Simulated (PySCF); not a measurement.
A calculated (B3LYP, PySCF 2.14, aug-cc-pVTZ-X2C, the spin-free X2C one-electron Hamiltonian (Gaussian nucleus)) atom or ion has these occupied shells.

```csv
shell,electrons,orbital energy (eV),"rms radius, mean of both spins (bohr)"
1s α,1,-103837.5,0.0163
1s β,1,-103837.5,0.0163
2s α,1,-19119.0,0.0661
2s β,1,-19119.0,0.0661
2p α,3,-16230.7,0.0617
2p β,3,-16230.7,0.0617
3s α,1,-4764.7,0.169
3s β,1,-4764.7,0.169
3p α,3,-3946.2,0.173
3p β,3,-3946.2,0.173
3d α,5,-3135.3,0.158
3d β,5,-3135.3,0.158
4s α,1,-1182.5,0.365
4s β,1,-1182.5,0.365
4p α,3,-911.94,0.391
4p β,3,-911.93,0.391
4d α,5,-607.82,0.412
4d β,5,-607.81,0.412
4f α,7,-285.20,0.420
4f β,7,-285.19,0.420
5s α,1,-254.40,0.777
5s β,1,-254.39,0.777
5p α,3,-172.45,0.874
5p β,3,-172.43,0.874
5d α,5,-78.565,1.06
5d β,5,-78.548,1.06
6s α,1,-43.704,1.78
6s β,1,-43.645,1.78
6p α,3,-24.675,2.19
6p β,3,-24.633,2.19
7p α,1,-5.955,5.87
```

(1) Name the element and its charge.

## Answers

(1) Ra⁺ (radium, charge +1), in [Rn] 7p1, 2P determinant (an excited configuration).
